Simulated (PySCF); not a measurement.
C₇H₉OP: full NMR table

* Formula: C7H9OP
* SMILES: COc1cpccc1C
* Point group of the computed structure: C1
* Carbon signals: 7
* Proton signals: 5

Bonds (- single, = double, # triple, : aromatic): C1-O2, O2-C3, C3:C4, C4:P5, P5:C6, C6:C7, C7:C8, C8-C9, C8:C3. C1 carries H10, H11, H12; C4 carries H13; C6 carries H14; C7 carries H15; C9 carries H16, H17, H18.

All values are calculated (PySCF 2.14): PBE0-D3(BJ)/def2-SVP geometry, NMR shieldings at PBE0/pcSseg-1/GIAO. No solvent model, rapidly exchanging positions averaged, no relativistic terms, a single conformation.

Scale: TMS for 1H and 13C; 31P vs H3PO4; H2O for 17O (reference shieldings calculated alike).

```tsv
carbon	δC, type	δH (multiplicity)	HMBC from (2–3 bonds)	span of the C tensor (ppm)
C1	53.7, CH3	3.82 (s)	–	73
C3	165.1, C	–	H15, H13, H10/H11/H12, H16/H17/H18	184
C4	133.9, CH	7.70 (m)	H14	272
C6	155.8, CH	8.44 (m)	H15, H13	315
C7	142.6, CH	7.86 (m)	H14, H16/H17/H18	217
C8	135.3, C	–	H14, H15, H13, H16/H17/H18	198
C9	22.0, CH3	2.34 (s)	H15	31
```

Other nuclei:
```csv
atoms,nucleus,environment,δ (ppm),σ (ppm)
P5,31P,"phosphorus bonded to 2 C, in a 6-membered ring",216.9,93.2
O2,17O,ether oxygen,119.0,215.6
```

1. δC 165.1: aromatic carbon bearing oxygen; the electronegative substituent deshields the carbon that carries it.
2. δC 155.8, 142.6, 133.9: aromatic CH.
3. δC 135.3: substituted aromatic carbon.
4. δH 8.44, 7.86, 7.70: hydrogen on an aromatic CH; ring-current deshielding.
5. δH 2.34: hydrogen on a methyl carbon on an aromatic ring; benzylic-type position, deshielded by the ring.

Splittings by 31P in the carbon and heteronuclear signals aren't shown, as no couplings were computed. Shifts are as computed. Against solution values, carbons near 30 ppm lie about +2 ppm off and those near 130 ppm about +5 ppm. Of 1309 compounds with measured shifts, 239 miss one by over three times the rms of a fit or turn the order of signals round; such compounds aren't used in these exercises. Experimental scales use liquid or dissolved standards, which lie at an offset from isolated H2O (liquid H2O: subtract about 36 ppm) and H3PO4. No couplings were computed; multiplicities are counted from neighbouring protons, with m where these are inequivalent, close in shift, in a saturated or five-membered ring or joined by F or P, and br s for small geminal =CH2 splittings.

The PBE0/pcSseg-1 NMR shielding run behind this (18 atoms in its input) took 22 s on one thread of AMD EPYC 9R45, with a peak memory of 0.97 GiB. The host was shared with other jobs.
